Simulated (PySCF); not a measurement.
# Finite-field polarisability of Pt⁺ (platinum, charge +1)

[Xe] 4f14 5d9, 2D determinant. All numbers are calculated (PySCF 2.14, the spin-free X2C one-electron Hamiltonian (Gaussian nucleus), in ANO-RCC-VTZP (8s7p5d3f1g, 84 functions)). Frozen: [Xe] 4f14. Energy changes in a uniform field (μhartree):

| axis | F (au) | HF | MP2 | CCSD | CCSD(T) |
| --- | --- | --- | --- | --- | --- |
| x | 0.0039 | -99.701 | -102.588 | -103.196 | -104.612 |
| x | 0.0078 | -399.037 | -410.507 | -412.982 | -418.644 |
| z | 0.0038 | -100.300 | -102.171 | -101.367 | -102.304 |
| z | 0.0076 | -401.497 | -408.904 | -405.723 | -409.464 |

By symmetry the remaining axis equals x.

**Question.** Derive α along x at CCSD(T) from the two fields.

**Answer.** With ΔE = −αF²/2 − γF⁴/24, α = −(16 ΔE(F) − ΔE(2F))/(6F²) = 13.75 bohr³.

**Question.** And the mean polarisability at each level?

**Answer.** The components xx, yy, zz at CCSD(T) are 13.75, 13.75, 14.17, the third axis being equal by symmetry to one of the two computed. Means: HF 13.37, MP2 13.71, CCSD 13.72, CCSD(T) 13.89 bohr³.

Spin-orbit coupling, absent here, splits the open shell strongly.

The basis has no added diffuse functions, which lowers α.
